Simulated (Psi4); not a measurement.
PBE-D3(BJ) against SAPT0 for weakly bound pairs: interaction energy at the lowest point of the other level's approach curve.

Values in kJ/mol, from Psi4. Where two bases are given, the first is that of PBE-D3(BJ). SAPT0 is a level with its own limits. The orientations were chosen at GFN2-xTB, which favours that level's own wells.

| system | basis | PBE-D3(BJ) | SAPT0 | PBE-D3(BJ) − SAPT0 |
|---|---|---|---|---|
| O=C=S.[GeH4] singlet | def2-TZVP / jun-cc-pVDZ | -3.1 | -2.1 | -1.0 |
| CC.O=S=O singlet | def2-TZVP / jun-cc-pVDZ | -5.5 | -2.2 | -3.3 |
| CC(C)=O.O=S=O singlet | def2-TZVP / jun-cc-pVDZ | -22.1 | -30.2 | 8.1 |
| CCC.O[SiH3] singlet | def2-TZVP / jun-cc-pVDZ | -10.1 | -4.5 | -5.6 |
| CC.O=C=S singlet | def2-TZVP / jun-cc-pVDZ | -4.7 | -2.2 | -2.5 |
| ClCl.[SiH3][SiH3] singlet | def2-TZVP / jun-cc-pVDZ | -3.4 | -0.9 | -2.5 |
| F[Si](F)(F)F.O=S=O singlet | def2-TZVP / jun-cc-pVDZ | -7.5 | -9.0 | 1.4 |
| FF.[SiH4] singlet | def2-TZVP / jun-cc-pVDZ | -2.1 | -0.5 | -1.6 |
| F[Si](F)(F)F.N#N singlet | def2-TZVP / jun-cc-pVDZ | -4.7 | -2.7 | -2.0 |
| C.FC(F)(F)F singlet | def2-TZVP / jun-cc-pVDZ | -3.1 | -1.3 | -1.8 |

The mean difference from SAPT0 is -1.1 kJ/mol (median -1.9) and the mean absolute one 3.0 kJ/mol (median 2.2); PBE-D3(BJ) lies above in 2 and below in 8 of 10 cases. It is closest for O=C=S.[GeH4] singlet (-1.0), F[Si](F)(F)F.O=S=O singlet (1.4), FF.[SiH4] singlet (-1.6) and furthest off for CC(C)=O.O=S=O singlet (8.1), CCC.O[SiH3] singlet (-5.6), CC.O=S=O singlet (-3.3).
